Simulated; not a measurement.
Methyldiphenylsulfonium hydroxide (C13H14OS). Charge 0, multiplicity 3. Geometry PBE0-D4/def2-SVP, that of the neutral singlet; atoms count from 1.

```csv
atom,x (Å),y (Å),z (Å)
C1,-1.852,-0.582,1.754
S2,-1.318,-0.989,0.073
C3,-1.038,0.871,-0.317
C4,-0.121,1.711,0.318
C5,-0.056,3.060,-0.021
C6,-0.904,3.578,-1.003
C7,-1.818,2.743,-1.641
C8,-1.883,1.391,-1.295
C9,0.455,-1.309,0.024
C10,1.173,-0.877,-1.091
C11,2.540,-1.135,-1.169
C12,3.190,-1.794,-0.128
C13,2.462,-2.222,0.982
C14,1.089,-2.001,1.054
H15,-0.963,-0.427,2.379
H16,-2.431,-1.442,2.101
H17,-2.436,0.344,1.702
H18,0.562,1.309,1.073
H19,0.664,3.714,0.478
H20,-0.849,4.636,-1.271
H21,-2.481,3.143,-2.413
H22,-2.599,0.727,-1.791
H23,0.670,-0.330,-1.891
H24,3.099,-0.809,-2.049
H25,4.265,-1.984,-0.185
H26,2.964,-2.753,1.795
H27,0.486,-2.406,1.867
O28,-1.544,-2.803,0.711
H29,-1.328,-3.361,-0.047
```

At PBE0-D4/def2-SVP a singlet of charge 0 lies 3.86 eV below the triplet at the same geometry.

**Question.** Estimate the Mulliken populations from the PBE0/def2-SVP orbitals of the program.

**Answer.** 
```
atom  charge (e)  spin (α − β)
  C1       -0.07          0.02
  S2        0.30          0.05
  C3       -0.26          0.11
  C4        0.05          0.00
  C5       -0.02          0.00
  C6       -0.01          0.00
  C7       -0.02          0.00
  C8        0.03          0.00
  C9       -0.16          0.61
 C10        0.03          0.03
 C11       -0.04          0.12
 C12       -0.04          0.70
 C13       -0.02         -0.20
 C14       -0.02          0.38
 H15        0.10          0.00
 H16        0.12          0.00
 H17        0.10          0.00
 H18        0.03          0.00
 H19        0.03          0.00
 H20        0.03          0.00
 H21        0.03          0.00
 H22        0.02          0.00
 H23        0.02          0.00
 H24        0.02         -0.01
 H25        0.01         -0.04
 H26        0.02          0.00
 H27        0.03         -0.02
 O28       -0.44          0.25
 H29        0.17         -0.01
```
Mulliken values and Mayer orders depend strongly on the basis.

**Question.** Where does the spin sit?

**Answer.** Summed by element: C 1.77, S 0.05, H -0.07, O 0.25, of 2 unpaired in all. Largest on single atoms: C12 0.70, C9 0.61, C14 0.38.

**Question.** And the Mayer bond orders between bonded heavy atoms (over 0.3)?

**Answer.** C1–S2 0.89 (1.81 Å); S2–C3 0.73 (1.92 Å); S2–C9 0.98 (1.80 Å); S2–O28 0.52 (1.94 Å); C3–C4 1.36 (1.40 Å); C3–C8 1.40 (1.39 Å); C4–C5 1.42 (1.39 Å); C5–C6 1.38 (1.40 Å); C6–C7 1.41 (1.39 Å); C7–C8 1.40 (1.40 Å); C9–C10 1.12 (1.39 Å); C9–C14 1.03 (1.39 Å); C10–C11 1.67 (1.39 Å); C11–C12 1.05 (1.39 Å); C12–C13 1.21 (1.39 Å); C13–C14 1.58 (1.39 Å).
